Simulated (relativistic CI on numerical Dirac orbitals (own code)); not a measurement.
**Th⁷³⁺: q coefficients and field-shift factors**

These numbers are calculated, not measured: Dirac-Coulomb-Breit CI, separate exchange-only KLI orbitals for each configuration, derivatives by finite differences, unscaled Slater integrals, QED left out (own radial code, finite nucleus).

CI space (outside the closed core [Ne]): 3s2 3p5, 3s2 3p4 3d, 3s 3p6, 3s2 3p3 3d2, 3s 3p5 3d, 3p5 3d2, 3s 3p4 3d2, 3p6 3d. Levels of other configurations are missing.

With x = (α/α₀)² − 1 an excitation energy changes as ω = ω₀ + qx; K = 2q/ω₀ is the relative enhancement. Terms are leading LS components, so labels can repeat. The field-shift factor is F = δν/δ⟨r²⟩ for the transition from the lowest level.

Lowest level 3s2 3p5 2P°_3/2.

```csv
Level,ω₀ (cm⁻¹),q (cm⁻¹),K,F (GHz/fm²)
3s2 3p4 3d 4D_3/2,2495149,213300,0.171,65.4
3s2 3p4 3d 4D_5/2,2567024,218800,0.17,69.8
3s2 3p4 3d 4P_1/2,2575710,223700,0.174,41.3
3s2 3p4 3d 2F_7/2,2587635,193000,0.149,73.1
3s2 3p4 3d 2D_3/2,2813485,225700,0.16,76
3s2 3p4 3d 2F_7/2,4085591,1.835e+06,0.898,168
3s2 3p4 3d 4F_9/2,4105469,1.824e+06,0.888,180
3s2 3p4 3d 2P_1/2,4199811,1.871e+06,0.891,68.7
3s2 3p4 3d 2D_5/2,4417163,1.858e+06,0.841,169
3s2 3p4 3d 2P_3/2,4496228,1.869e+06,0.831,172
3s2 3p4 3d 2D_5/2,4544604,1.871e+06,0.823,152
3s2 3p3 3d2 4F°_3/2,5119122,443600,0.173,171
3s2 3p3 3d2 2F°_5/2,5188123,449100,0.173,159
3s2 3p3 3d2 4D°_1/2,5195853,455700,0.175,134
3s2 3p3 3d2 2G°_7/2,5196720,429800,0.165,180
3s2 3p3 3d2 2P°_3/2,5467369,481700,0.176,171
3s2 3p3 3d2 4G°_9/2,6670869,2.049e+06,0.614,273
3s2 3p3 3d2 2F°_7/2,6725517,2.064e+06,0.614,255
3s2 3p3 3d2 4D°_3/2,6846948,2.101e+06,0.614,195
3s2 3p3 3d2 2F°_5/2,6851443,2.086e+06,0.609,227
3s2 3p3 3d2 4P°_1/2,6853351,2.1e+06,0.613,208
3s2 3p3 3d2 2H°_11/2,6856291,2.05e+06,0.598,282
3s2 3p3 3d2 4D°_5/2,6858331,2.09e+06,0.609,255
```

At this charge energies of transitions that change n are usually good to better than 1 %, and those within a shell (Δn = 0) to a few per cent.
